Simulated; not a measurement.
Tm+, 68 electrons, occupied as [Xe] 4f13 6s1. Method: Dirac Kohn-Sham, PBE, spin-unpolarised, spherical densities, point nucleus; open shells fill j = l - 1/2 first; computed with a radial shooting solver on a logarithmic mesh with Libxc functionals.

Unscreened Slater integrals over Kohn-Sham orbitals (cm^-1). Large and small components are both included. Empty in this configuration: 5d3/2.

integral          value
F0(6s1/2,6s1/2)   55153
F0(6s1/2,4f7/2)   71851
G3(6s1/2,4f7/2)  2699.8
F0(6s1/2,4f5/2)   71961
G3(6s1/2,4f5/2)  2561.6
F0(6s1/2,5p3/2)   68603
G1(6s1/2,5p3/2)  5853.3
F0(6s1/2,5d3/2)   61009
G2(6s1/2,5d3/2)   22336
F0(4f7/2,4f7/2)  256670
F2(4f7/2,4f7/2)  117900
F4(4f7/2,4f7/2)   73245
F6(4f7/2,4f7/2)   52499
F0(4f7/2,4f5/2)  259650
F2(4f7/2,4f5/2)  119500
F4(4f7/2,4f5/2)   74279
G2(4f7/2,4f5/2)  119170
G4(4f7/2,4f5/2)   74083
G6(4f7/2,4f5/2)   53114
F0(4f7/2,5p3/2)  157940
F2(4f7/2,5p3/2)   52475
G2(4f7/2,5p3/2)   28383
G4(4f7/2,5p3/2)   21403
F0(4f7/2,5d3/2)   97834
F2(4f7/2,5d3/2)   20665
G3(4f7/2,5d3/2)  8229.3
G5(4f7/2,5d3/2)  6022.2
F0(4f5/2,4f5/2)  262700
F2(4f5/2,4f5/2)  121160
F4(4f5/2,4f5/2)   75360
F0(4f5/2,5p3/2)  158750
F2(4f5/2,5p3/2)   51986
G2(4f5/2,5p3/2)   27472
G4(4f5/2,5p3/2)   20834
F0(4f5/2,5d3/2)   98077
F2(4f5/2,5d3/2)   20207
G1(4f5/2,5d3/2)   10714
G3(4f5/2,5d3/2)  7812.7
F0(5p3/2,5p3/2)  131460
F2(5p3/2,5p3/2)   70283
F0(5p3/2,5d3/2)   90900
F2(5p3/2,5d3/2)   39035
G1(5p3/2,5d3/2)   43983
G3(5p3/2,5d3/2)   26506
F0(5d3/2,5d3/2)   73093
F2(5d3/2,5d3/2)   35564

Timing: the run behind this took 0.25 s on one thread (processor not recorded).
